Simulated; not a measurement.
Ideal-gas functions of `[SiH3][SiH](Br)Br` at 800 K and 1 bar, from a frequency run at PBE0-D4/def2-TZVP.

Molar mass 220.01 g/mol, point group Cs (symmetry number 1), electronic degeneracy 1, moments of inertia 307.224, 552.391, 816.88 u Å². Harmonic wavenumbers (cm⁻¹, unscaled): 82, 106, 107, 140, 338, 443, 471, 511, 523, 738, 752, 868, 930, 931, 2223, 2238, 2240, 2248.

Use S(trans) = R[1.5 ln M + 2.5 ln T − 1.1517]; rotational temperatures θ = 24.2544 K / I; S(rot) = R[ln(√π/σ · √(T³/θAθBθC)) + 1.5]; for each mode x = 1.438777 ν̃/T, S = R[x/(eˣ − 1) − ln(1 − e⁻ˣ)] and H = RT x/(eˣ − 1); 1 cm⁻¹ = 0.0119627 kJ/mol; R = 8.31446 J/(mol·K).

**Question.** By hand: the entropy, in J/(mol·K).

**Answer.** Translation 196.6. Rotation: θ = 0.0789, 0.0439, 0.0297 K, giving 138.8. Vibration, mode by mode: 24.24, 22.11, 22.03, 19.80, 12.58, 10.42, 9.94, 9.30, 9.12, 6.55, 6.41, 5.41, 4.94, 4.94, 0.78, 0.76, 0.76, 0.75, in all 170.8. Electronic 0.0. Sum 506.2 J/(mol·K).

**Question.** By hand: H − E and G − E in kJ/mol, counted from the electronic energy.

**Answer.** Zero-point energy ½ × 15889 × 0.0119627 = 95.0; thermal vibration 61.7; translation, rotation and pV give 4 RT = 26.6. H − E = 183.3 kJ/mol, and G − E = 183.3 − 800 × 506.2/1000 = -221.7 kJ/mol.

Vibration gives 34 % of the entropy, 88.2 J/(mol·K) of it from the modes under 150 cm⁻¹: soft modes count most, and the harmonic formula is weakest for them.

Wall times of runs on this molecule (8 atoms): PBE0-D4/def2-TZVP relaxation, 39 s; PBE0-D4/def2-TZVP vibrational analysis, 3.1 min. They ran on 4 threads of Intel Xeon Platinum 8259CL. The hosts were shared with other jobs. The program was a development build.
